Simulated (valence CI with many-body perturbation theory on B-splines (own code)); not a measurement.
## Lv¹⁰²⁺: magnetic and hyperfine properties of the levels

Computed by relativistic CI+MBPT: four valence electrons over a frozen Dirac-Fock core [Ne], a basis of 11 s, 11 p, 9 d, 7 f, 5 g, 2 h, 1 i functions for each j, with the one-electron correlation potential Σ1, the two-electron term Σ2, the three-electron term Σ3, Breit, model QED; selected CI, second order for the rest (own B-spline code, finite nucleus).

No measured spectrum was set against this ion. As an estimate, large intervals hold to a few tenths of a per cent, small ones and those within an open d or f shell to about a per cent. The start configuration was taken from a lighter ion of the sequence.

A/g_I is the dipole constant over the nuclear g factor μ/I (μ in nuclear magnetons, uniformly magnetised nucleus), B/Q the quadrupole constant per barn. Both hold the static response of the core; the bare values leave it out. Large factors of s and p1/2 electrons are usually good to 5 to 10 %; those of open d and f shells near neutrality can be off by tens of per cent, and small factors of p3/2, d and f electrons come from cancelling terms and can be off by a factor of two or in sign, in half-filled shells by more. B is blank for J = 1/2, where it vanishes, and for nearly pure S terms. Energies count from the lowest level. Levels with J = 0 are left out.

Levels are named by their leading jj configuration (3d3/2^4 stands for four electrons in 3d with j = 3/2), which in mixed levels can hold well under half, so a name can repeat and another be missing. Letters in brackets count levels of one name in rising energy.

| Level | E (eV) | g | A/g_I (MHz) | A/g_I bare | B/Q (MHz/b) | B/Q bare |
| --- | --- | --- | --- | --- | --- | --- |
| (3s^2 3p1/2 3p3/2) J=1 | 3670.4 | 1.469 | -9210000 | -9070000 | 1290000 | 1280000 |
| (3s^2 3p1/2 3p3/2) J=2 | 3683.1 | 1.126 | 1.14e+07 | 1.12e+07 | 2530000 | 2510000 |
| (3s 3p1/2^2 3p3/2) J=2 | 4002.9 | 1.454 | 2.29e+07 | 2.25e+07 | 2510000 | 2480000 |
| (3s 3p1/2^2 3p3/2) J=1 | 4043.0 | 1.046 | -1.83e+07 | -1.80e+07 | 1110000 | 1100000 |
| (3s^2 3p1/2 3d3/2) J=2 | 4059.6 | 0.734 | 1.12e+07 | 1.10e+07 | 547000 | 555000 |
| (3s^2 3p1/2 3d3/2) J=1 | 4156.9 | 0.881 | -1.25e+07 | -1.23e+07 | 495000 | 495000 |
| (3s 3p1/2^2 3d3/2) J=1 | 4402.7 | 0.459 | -2.16e+07 | -2.12e+07 | 240000 | 244000 |
| (3s 3p1/2^2 3d3/2) J=2 | 4417.5 | 1.067 | 2.28e+07 | 2.24e+07 | 477000 | 485000 |
| (3s^2 3p1/2 3d5/2) J=2 | 4736.3 | 1.259 | -6690000 | -6580000 | 355000 | 354000 |
| (3s^2 3p1/2 3d5/2) J=3 | 4741.8 | 1.073 | 7210000 | 7110000 | 407000 | 406000 |
| (3s 3p1/2^2 3d5/2) J=3 | 5070.1 | 1.300 | 1.51e+07 | 1.49e+07 | 396000 | 395000 |
| (3s 3p1/2^2 3d5/2) J=2 | 5098.9 | 1.028 | -1.47e+07 | -1.44e+07 | 325000 | 325000 |
| (3s^2 3p3/2^2) J=2 | 7375.0 | 1.295 | 1110000 | 1090000 | 58900 | 58300 |
| (3s 3p1/2 3p3/2^2) J=2 [a] | 7652.3 | 1.494 | 1.07e+07 | 1.05e+07 | 159000 | 157000 |
| (3s 3p1/2 3p3/2^2) J=3 | 7687.2 | 1.283 | 2.20e+07 | 2.16e+07 | 98800 | 98200 |
| (3s 3p1/2 3p3/2^2) J=2 [b] | 7726.1 | 1.091 | 3700000 | 3660000 | -26900 | -26200 |
| (3s 3p1/2 3p3/2^2) J=1 [a] | 7731.6 | 1.229 | 1.21e+07 | 1.19e+07 | -1610000 | -1600000 |
| (3s 3p1/2 3p3/2^2) J=1 [b] | 7755.7 | 1.293 | 2.12e+07 | 2.09e+07 | 1530000 | 1520000 |
| (3s^2 3p3/2 3d3/2) J=3 | 7804.2 | 1.041 | 1540000 | 1540000 | 2970000 | 2950000 |
| (3s^2 3p3/2 3d3/2) J=1 | 7824.3 | 1.099 | 2000000 | 1990000 | -1320000 | -1310000 |
| (3s^2 3p3/2 3d3/2) J=2 | 7824.6 | 1.029 | -599000 | -562000 | -82600 | -81800 |
| (3s 3p1/2 3p3/2 3d3/2) J=2 [a] | 8021.2 | 1.072 | 4070000 | 4020000 | -142000 | -141000 |
| (3s 3p1/2 3p3/2 3d3/2) J=1 [a] | 8034.4 | 1.057 | 6670000 | 6580000 | -1170000 | -1160000 |
| (3s 3p1/2 3p3/2 3d3/2) J=3 [a] | 8044.3 | 1.079 | 1.34e+07 | 1.32e+07 | 1180000 | 1180000 |
| (3p1/2^2 3p3/2^2) J=2 | 8071.9 | 1.230 | 1.05e+07 | 1.04e+07 | -137000 | -138000 |
| (3s 3p1/2 3p3/2 3d3/2) J=4 | 8075.1 | 1.099 | 1.71e+07 | 1.68e+07 | 2910000 | 2900000 |
| (3s 3p1/2 3p3/2 3d3/2) J=2 [b] | 8099.5 | 0.890 | 1.30e+07 | 1.28e+07 | -1030000 | -1010000 |
| (3s 3p1/2 3p3/2 3d3/2) J=3 [b] | 8116.4 | 1.002 | 7920000 | 7810000 | 1600000 | 1590000 |
| (3s 3p1/2 3p3/2 3d3/2) J=1 [b] | 8127.8 | 0.861 | 3.29e+07 | 3.24e+07 | 595000 | 594000 |
| (3s 3p1/2 3p3/2 3d3/2) J=3 [c] | 8131.1 | 1.124 | 8290000 | 8170000 | 2610000 | 2590000 |
| (3s 3p1/2 3p3/2 3d3/2) J=1 [c] | 8133.7 | 1.474 | 3.50e+07 | 3.44e+07 | 847000 | 841000 |
| (3s 3p1/2 3p3/2 3d3/2) J=2 [c] | 8142.1 | 1.233 | 5270000 | 5190000 | 1470000 | 1450000 |
| (3s 3p1/2 3p3/2 3d3/2) J=2 [d] | 8182.2 | 0.985 | -4570000 | -4470000 | 385000 | 388000 |
| (3s 3p1/2 3p3/2 3d3/2) J=1 [d] | 8189.3 | 0.997 | -6230000 | -6100000 | -988000 | -983000 |

Run time: the calculation behind this took 3.8 min of wall time on one thread of Arm Neoverse V1. The host was shared with other jobs, which can slow a run.
